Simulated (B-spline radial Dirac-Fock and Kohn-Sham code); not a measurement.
## Form factor and incoherent scattering function of Es²⁺

System: Es²⁺, configuration [Rn] 5f11, inside a Watson sphere of charge -2 and radius 3 Å (a model of the Madelung potential; inside it an electron's potential energy is raised by 9.6 eV).

Input of the calculation (task.json; shells as n, l, electrons):

```json
{"items": [{
  "Z": 99,
  "q": 2,
  "cfg": [[1, 0, 2], [2, 0, 2], [2, 1, 6], [3, 0, 2], [3, 1, 6], [3, 2, 10], [4, 0, 2], [4, 1, 6], [4, 2, 10], [4, 3, 14], [5, 0, 2], [5, 1, 6], [5, 2, 10], [5, 3, 11], [6, 0, 2], [6, 1, 6]],
  "A": 252,
  "rrms": 5.8505,
  "watson": [-2, 3.0],
  "do": ["scatter"],
  "s": [0.0, 0.05, 0.1, 0.15, 0.2, 0.25, 0.3, 0.35, 0.4, 0.45, 0.5, 0.6, 0.7, 0.8, 0.9, 1.0, 1.1, 1.2, 1.4, 1.6, 1.8, 2.0, 2.5, 3.0, 3.5, 4.0, 5.0, 6.0],
  "pz": [0, 0.1, 0.15, 0.22, 0.32, 0.46, 0.68, 1.0, 1.5, 2.1, 3.1, 4.6, 6.8, 9.9, 15.0, 21.0, 31.0, 46.0, 67.0, 99.0, 150.0],
  "hv_scatter": [1000, 2000, 5000, 10000, 17479.3, 20000, 100000, 200000]
}]}
```

Command: `python xray_run.py task.json out`

The computed values come from a radial B-spline solver: relativistic Hartree-Fock (Dirac-Fock) wave functions, averaged over the configuration. f₀ is the Fourier transform of the spherical electron density, S the Waller-Hartree incoherent function, and s = sin θ/λ. The electron scattering factor follows from the Mott-Bethe formula f_e = 0.023934 Å⁻¹·(Z − f₀)/s².

```tsv
s (Å⁻¹)	f₀	S	f_e (Å)
0	97.000	0.000	–
0.05	96.043	1.078	28.312
0.1	93.350	3.809	13.523
0.15	89.382	7.166	10.231
0.2	84.703	10.415	8.555
0.25	79.811	13.365	7.348
0.3	75.056	16.106	6.368
0.35	70.629	18.721	5.543
0.4	66.601	21.220	4.847
0.45	62.970	23.588	4.258
0.5	59.700	25.825	3.762
0.6	54.054	29.979	2.988
0.7	49.332	33.800	2.426
0.8	45.310	37.325	2.008
0.9	41.841	40.584	1.689
1	38.812	43.616	1.441
1.1	36.128	46.435	1.244
1.2	33.711	49.023	1.085
1.4	29.456	53.457	0.849
1.6	25.782	57.022	0.685
1.8	22.630	60.014	0.564
2	20.016	62.673	0.473
2.5	15.654	68.504	0.319
3	13.301	73.390	0.228
3.5	11.626	77.256	0.171
4	10.073	80.196	0.133
5	7.409	84.290	0.088
6	5.775	87.101	0.062
```

f₀ starts at the number of electrons, 97, and has fallen to half at s ≈ 0.72 Å⁻¹. The sum of ⟨r²⟩ over the electrons is 52.82 bohr². For an ion f_e diverges as s goes to zero, because of the net charge.
